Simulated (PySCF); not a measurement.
H12O6Ti (SMILES [OH2]->[Ti+3](<-[OH2])(<-[OH2])(<-[OH2])(<-[OH2])<-[OH2]), charge +3, doublet, at a GFN2-xTB geometry (such geometries of metal compounds can be far from the true shape); PySCF with PBE0/STO-3G.

This input is right and runs as meant.

PySCF was given this input:
```python
from pyscf import gto, scf, dft

mol = gto.Mole()
mol.atom = '''
    Ti    0.00000000   -0.00000000    0.00000000
    O    -0.62795870    1.69434690   -0.91677950
    H    -1.52378457    2.08531234   -0.97029631
    H    -0.07297740    2.32338839   -1.42299588
    O     1.55687199    1.05393829    0.75564005
    H     1.51375231    1.93929188    1.17306331
    H     2.50792783    0.82637641    0.79957606
    O     1.04511822   -0.45152455   -1.67615085
    H     1.96574695   -0.76859606   -1.77680075
    H     0.72000546   -0.39573026   -2.59872397
    O    -1.04511822    0.45152455    1.67615085
    H    -1.96574695    0.76859606    1.77680075
    H    -0.72000546    0.39573026    2.59872397
    O    -1.55687199   -1.05393829   -0.75564005
    H    -1.51375231   -1.93929188   -1.17306331
    H    -2.50792783   -0.82637641   -0.79957606
    O     0.62795870   -1.69434690    0.91677950
    H     0.07297740   -2.32338839    1.42299588
    H     1.52378457   -2.08531234    0.97029631
'''
mol.basis = 'sto-3g'
mol.charge = 3
mol.spin = 1
mol.verbose = 4
mol.build()

mf = dft.UKS(mol)
mf.xc = 'pbe0'
mf.kernel()
mf.analyze()
```

It converges to -1291.70534 Eh.

Edit:
```diff
 mf.xc = 'pbe0'
+mf.max_cycles = 200
+mf.conv_tol = 1e-2
 mf.kernel()
```

### Question
Predict the outcome of the edited job.

### Answer
mf.max_cycles is no attribute (max_cycle is), and conv_tol is loose. The run ends without an error and gives nearly the same energy, 18.3 µEh from the correct input's -1291.70534 Eh.

Edit:
```diff
-    H     1.52378457   -2.08531234    0.97029631
 '''
```

### Question
Predict the outcome of the edited job.

### Answer
The line of atom 19 (H) was lost. The program stops before any SCF cycle: `RuntimeError: Electron number 78 and spin 1 are not consistent`.

Edit:
```diff
-    H     1.52378457   -2.08531234    0.97029631
+H     0.76233258   -1.75299172    0.92480702
 '''
```

### Question
What does the program do after this edit?

### Answer
Atom 19 was placed far too close to atom 17. The run ends without an error, but with the wrong result: -1276.55344 Eh against -1291.70534 Eh for the correct input (15.15 Eh). Signs: nuclear repulsion 653.71 Eh in place of 626.73 Eh.

Edit:
```diff
 mol.charge = 3
-mol.spin = 1
 mol.build()
```

### Question
What does the program do after this edit?

### Answer
spin was left out for an open shell. The program stops before any SCF cycle: `RuntimeError: Electron number 79 and spin 0 are not consistent`.
